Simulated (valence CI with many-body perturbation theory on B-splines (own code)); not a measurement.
Results of a calculation; reference values are marked as such.
**Ladder of approximations for Bh LVII**

Level of theory: relativistic CI+MBPT: five valence electrons over a frozen Dirac-Fock core [Kr] 4d10, a basis of 7 s, 7 p, 7 d, 7 f, 4 g, 2 h functions for each j, with the one-electron correlation potential Σ1 (screened to all orders), the two-electron term Σ2, the three-electron term Σ3, Breit, model QED; selected single and double excitations, second order for the rest, scaled by the run's own slope (own B-spline code, finite nucleus).

No measured spectrum was set against this ion. As an estimate, large intervals hold to a few tenths of a per cent, small ones and those within an open d or f shell to about a per cent. Among the levels kept, up to 470 cm⁻¹ of a level comes from second order outside the variational space, and about a tenth of that is noise between levels of different J, which matters for small intervals. Only levels of the ground parity were solved; by the run's estimate the other parity begins above the list, which can be wrong where configurations are misplaced. The start configuration was taken from a lighter ion of the sequence.

Each rung adds one term. CI alone is the Dirac-Coulomb CI over the frozen core; QED comes last and gives the full result, which names the levels. Energies are above (4f5/2^5) J=5/2 on the same rung, in eV.

Levels are named by their leading jj configuration (3d3/2^4 stands for four electrons in 3d with j = 3/2), which in mixed levels can hold well under half, so a name can repeat and another be missing. Letters in brackets count levels of one name in rising energy.

```csv
Level,CI alone,Σ1,Σ2,Σ3,Breit,QED,Full
(4f5/2^4 4f7/2) J=7/2 [a],28.584,+0.2069,+0.5453,+0.0551,-1.0131,+0.1190,28.497
(4f5/2^4 4f7/2) J=5/2 [a],30.233,+0.2076,+0.4561,+0.0338,-0.9007,+0.1183,30.148
(4f5/2^4 4f7/2) J=3/2 [a],31.202,+0.2083,+0.4787,+0.0406,-0.8721,+0.1183,31.176
(4f5/2^4 4f7/2) J=1/2,33.785,+0.2145,+0.4568,-0.0135,-0.9743,+0.1209,33.590
(4f5/2^4 4f7/2) J=15/2,35.738,+0.2112,+0.5580,-0.0406,-2.3254,+0.1175,34.258
(4f5/2^4 4f7/2) J=9/2 [a],36.301,+0.2204,+0.4159,+0.0419,-1.5067,+0.1230,35.596
(4f5/2^4 4f7/2) J=11/2 [a],38.172,+0.2193,+0.3398,+0.0516,-1.7074,+0.1214,37.197
(4f5/2^4 4f7/2) J=13/2,39.359,+0.2219,+0.3193,-0.0020,-2.0491,+0.1223,37.971
(4f5/2^4 4f7/2) J=7/2 [b],40.974,+0.2340,+0.2118,+0.0516,-1.3349,+0.1287,40.265
(4f5/2^4 4f7/2) J=9/2 [b],44.407,+0.2361,+0.0218,+0.0519,-1.4845,+0.1281,43.360
(4f5/2^4 4f7/2) J=5/2 [b],46.197,+0.2310,-0.1839,+0.1985,-0.9997,+0.1240,45.567
(4f5/2^4 4f7/2) J=11/2 [b],48.453,+0.2401,-0.1374,+0.1553,-1.6407,+0.1286,47.199
(4f5/2^4 4f7/2) J=3/2 [b],49.001,+0.2296,-0.4395,+0.3149,-0.9758,+0.1218,48.252
(4f5/2^4 4f7/2) J=7/2 [c],61.950,+0.2590,-0.6214,+0.2104,-1.0331,+0.1331,60.898
(4f5/2^3 4f7/2^2) J=9/2 [a],61.312,+0.4083,+0.9738,+0.0711,-2.0248,+0.2321,60.972
(4f5/2^3 4f7/2^2) J=5/2 [a],62.609,+0.4168,+0.9461,+0.0250,-1.8033,+0.2364,62.430
(4f5/2^3 4f7/2^2) J=15/2 [a],64.855,+0.4196,+1.085,+0.0191,-3.1399,+0.2372,63.476
(4f5/2^3 4f7/2^2) J=7/2 [a],64.177,+0.4050,+0.7739,+0.0758,-1.8578,+0.2284,63.803
(4f5/2^3 4f7/2^2) J=3/2 [a],64.208,+0.4196,+0.9835,+0.0534,-1.8345,+0.2372,64.067
(4f5/2^3 4f7/2^2) J=11/2 [a],65.044,+0.4234,+0.9531,+0.0601,-2.4978,+0.2394,64.222
(4f5/2^3 4f7/2^2) J=1/2,64.580,+0.4139,+0.9322,+0.0237,-1.6966,+0.2334,64.487
(4f5/2^3 4f7/2^2) J=13/2 [a],66.335,+0.4251,+0.9192,+0.0423,-2.8177,+0.2396,65.143
(4f5/2^3 4f7/2^2) J=17/2 [a],67.408,+0.4199,+1.033,+0.0241,-3.5362,+0.2359,65.585
(4f5/2^3 4f7/2^2) J=5/2 [b],67.608,+0.4094,+0.6398,+0.0734,-1.7720,+0.2291,67.188
(4f5/2^3 4f7/2^2) J=7/2 [b],68.847,+0.4266,+0.8559,+0.0697,-2.2628,+0.2390,68.175
(4f5/2^3 4f7/2^2) J=9/2 [b],69.523,+0.4227,+0.6577,+0.0824,-2.2956,+0.2363,68.626
(4f5/2^3 4f7/2^2) J=15/2 [b],71.237,+0.4275,+0.8311,+0.0113,-3.2748,+0.2382,69.470
(4f5/2^3 4f7/2^2) J=21/2,72.650,+0.4254,+0.9439,+0.0509,-4.5898,+0.2365,69.717
(4f5/2^3 4f7/2^2) J=19/2,72.277,+0.4289,+0.9290,+0.0262,-4.1647,+0.2387,69.735
(4f5/2^3 4f7/2^2) J=3/2 [b],70.390,+0.4193,+0.6114,+0.0617,-1.8260,+0.2334,69.890
(4f5/2^3 4f7/2^2) J=9/2 [c],71.006,+0.4292,+0.8026,+0.0647,-2.4448,+0.2395,70.097
```

The middle columns are the shifts that each term adds.

Task: How does the ionisation energy move along the ladder, and which term matters most?

Result: CI alone 3355.0, + Σ1 3358.9, + Σ2 3374.1, + Σ3 3374.1, + Breit 3371.9, + QED 3372.2 eV. The largest step is Σ2, 15.2 eV.

Cost: the calculation behind this needed 6.6 min on one thread of Intel Xeon at 2.3 GHz. The host was shared with other jobs, which can slow a run.
